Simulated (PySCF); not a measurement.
Constitutional and geometric isomers with formula CH8Si3. Gas-phase values, no solvent. One relaxed conformer stands for each flexible species; it need not be the lowest. Strings in code marks are SMILES. Quantity: electronic energy of isomers of CH8Si3 relative to `C1[SiH2][SiH2][SiH2]1`. Level 1: PBE-D3(BJ)/def2-TZVP // PBE0-D3(BJ)/def2-TZVP (PySCF). Level 2: PBE0-D3(BJ)/def2-TZVP (PySCF).

```
case                                             level 1 (kcal/mol)  level 2 (kcal/mol)
-----------------------------------------------  ------------------  ------------------
`[SiH3][Si@@H]1C[SiH2]1`                                       18.3            withheld
`C/[SiH]=[SiH]/[SiH3]`                                         21.8                25.1
`C[SiH2][SiH]=[SiH2]` (C–Si–Si–Si torsion 105°)                21.8                25.0
`C/[SiH]=[SiH]\[SiH3]`                                         21.9                25.0
`[SiH2]=C([SiH3])[SiH3]`                                       27.3                28.4
`[SiH2]=[SiH]C[SiH3]` (Si–Si–C–Si torsion 71°)                 28.6                31.6
```

Problem. Fit level 2 = a + b·x to the 5 complete rows by least squares, with x = level 1 in kcal/mol. Give a, b and the rms residual, and predict the withheld value.

Solution. Means of the 5 rows: x̄ = 24.28, ȳ = 27.02 kcal/mol. Σ(x − x̄)² = 45.748 and Σ(x − x̄)(y − ȳ) = 38.532, so b = 0.842 and a = ȳ − b·x̄ = 6.58 kcal/mol. The rms residual is 0.67 kcal/mol. At x = 18.3 the line gives 22.0 kcal/mol, outside the range of the fitted rows. The run for `[SiH3][Si@@H]1C[SiH2]1` gave 19.7 kcal/mol, so the line is off by 2.3 kcal/mol, more than twice the rms residual.

Codes: PySCF.
